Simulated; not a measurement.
All-electron atom: neutral darmstadtium in [Rn] 5f14 6d9 7d1 (a chosen configuration; the ground configuration is not known). Calculated with a radial shooting solver on a logarithmic mesh with Libxc functionals: scalar-relativistic Kohn-Sham, exchange-only PBE, spin-polarised, spherical densities, point nucleus; open shells are filled with parallel spins first (spin-orbit coupling, left out, can overturn this in heavy ions).

Normalised radial functions P(r) = r R(r), r in bohr:

r,6p up,6d down
0.001338,0.0085,0.0001
0.001918,0.0145,0.0001
0.002728,0.0244,0.0003
0.00391,0.0410,0.0008
0.00556,0.0663,0.0019
0.007969,0.1043,0.0047
0.01142,0.1538,0.0111
0.01624,0.2031,0.0250
0.02328,0.2241,0.0531
0.03337,0.1633,0.1011
0.04744,-0.0124,0.1610
0.068,-0.2409,0.1944
0.09747,-0.2729,0.1196
0.1386,0.0659,-0.0886
0.1986,0.4124,-0.2613
0.2825,0.0862,-0.1016
0.4049,-0.5520,0.2963
0.5803,-0.2467,0.3210
0.8251,0.7301,-0.1980
1.183,1.0724,-0.7155
1.695,0.6335,-0.7877
2.41,0.1940,-0.5467
3.455,0.0273,-0.2614
4.952,0.0015,-0.0824
7.041,0.0000,-0.0147
10.09,0.0000,-0.0011
14.35,0.0000,0.0000
20.57,0.0000,0.0000
29.48,0.0000,0.0000

6p up: eigenvalue -57.425 eV, 4 radial nodes at r = 0.0465, 0.132, 0.295, 0.636 bohr, <r> = 1.23 bohr, 90 % of the charge inside 1.76 bohr. 6d down: eigenvalue -9.726 eV, 3 radial nodes at r = 0.121, 0.310, 0.737 bohr, <r> = 1.89 bohr, 90 % of the charge inside 2.92 bohr.

Run time: the calculation behind this needed 0.63 s of wall time on one thread (processor not recorded).
